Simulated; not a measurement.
Harmonic frequencies (cm⁻¹) at PBE0-D4/def2-TZVP from the program: 84, 123, 148, 260, 420, 553, 579, 622, 649, 695, 795, 854, 1063, 1151, 1168, 1265, 1351, 1448, 1450, 2180, 3068, 3085, 3158, 3172.

(1) Which molecule is it?
A. `[CH3][Ge@H]1[O][C@@H]1F`
B. `C[C](=O)[GeH2][F]`
C. `F[CH2][GeH]1[CH2][O]1`
D. `O/C(F)=[CH]\[GeH3]`

Answers

(1) A.

Wall-clock times of runs on species here: PBE0-D4/def2-TZVP vibrational analysis (4 runs), 2 to 4.5 min each. They ran on 4 threads of various Arm Neoverse and Intel Xeon processors. Shared hosts; development build.
